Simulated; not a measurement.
Two isomers of C2H7ClO2Si2: A = `C=C[Si@H](O)[Si@@H](O)Cl`, B = `O[SiH](O)/C=C\[SiH2]Cl`.

Computed with an electronic-structure code on PBE0-D4/def2-TZVP structures; ΔE is electronic, products minus reactants. CCSD(T)/CBS adds triple-zeta CCSD(T) − MP2 to the extrapolated MP2 energy (def2 sets, frozen cores). Functionals use def2-TZVPP. B3LYP here is the variant with VWN-RPA as its local correlation; programs differ in this. Each species was taken in one conformer, which may not be the lowest.

(1) Which is lower in electronic energy at CCSD(T)/CBS, and by how much? (Best estimate.)

(2) Give E(B) − E(A) in kcal/mol with HF/def2-TZVPP, PBE-D4, CCSD(T)/def2-TZVPP, B3LYP-D4, r2SCAN-D4, PBE0-D4, MP2/def2-TZVPP. (An estimate is asked.)

Largest T1 diagnostic: 0.012.

Results:

(1) The program gave: B, by 7.1 kcal/mol.

(2) Computed: HF/def2-TZVPP -7.3, PBE-D4 -3.9, CCSD(T)/def2-TZVPP -7.4, B3LYP-D4 -6.0, r2SCAN-D4 -6.4, PBE0-D4 -5.0, MP2/def2-TZVPP -8.7. None reverses the order clearly.

From PBE to PBE0 (25 % exact exchange), in def2-TZVPP and without D4, E(B) − E(A) moves by −1.2 kcal/mol.

Wall times of runs on species here (14 atoms): PBE0-D4/def2-TZVPP single point (2 runs), 1.9 to 2.8 s each; PBE0-D4/def2-TZVP relaxation (2 runs), 37 to 45 s each. They ran on one NVIDIA H100 GPU, with 2 threads of AMD EPYC 7R13. The hosts and some GPUs were shared, so the times are rough. The program was a development build.
